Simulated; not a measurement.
Species: Mn2+. Configuration: [Ar] 3d5 (the NIST ground configuration).

All-electron calculation, Dirac Kohn-Sham, LDA (Slater exchange, Perdew-Wang correlation), spin-unpolarised, spherical densities, point nucleus; open shells are shared between the two j in proportion to 2j + 1. Program: a radial shooting solver on a logarithmic mesh with Libxc functionals.

Energy parts (eV):
total: -31436.241
kinetic: 31824.252
electron-nucleus: -74758.269
Hartree: 12841.055
exchange-correlation: -1343.279

Orbitals (lengths in bohr, moments of r in powers of bohr):
| orbital | occ. | eigenvalue (eV) | <r^4> | small-component weight |
|---|---|---|---|---|
| 1s1/2 | 2 | -6431.430 | 0.00006440 | 8.04e-03 |
| 2s1/2 | 2 | -759.6732 | 0.01501 | 1.46e-03 |
| 2p1/2 | 2 | -654.2428 | 0.01126 | 1.44e-03 |
| 2p3/2 | 4 | -643.8360 | 0.01173 | 1.42e-03 |
| 3s1/2 | 2 | -103.2938 | 1.154 | 3.15e-04 |
| 3p1/2 | 2 | -73.2467 | 1.599 | 2.78e-04 |
| 3p3/2 | 4 | -71.9688 | 1.665 | 2.73e-04 |
| 3d3/2 | 2 | -24.6958 | 6.981 | 1.73e-04 |
| 3d5/2 | 3 | -24.5713 | 7.091 | 1.72e-04 |

The highest occupied level is 3d5/2 at -24.571 eV. Summed over all electrons, <r^2> = 16.63 bohr^2, which gives a Langevin (diamagnetic) susceptibility term of -13.2 x 10^-6 cm^3/mol. The density falls to 0.001 e/bohr^3 at r = 3.09 bohr.

The run behind this took 0.09 s of wall time on one thread (processor not recorded).
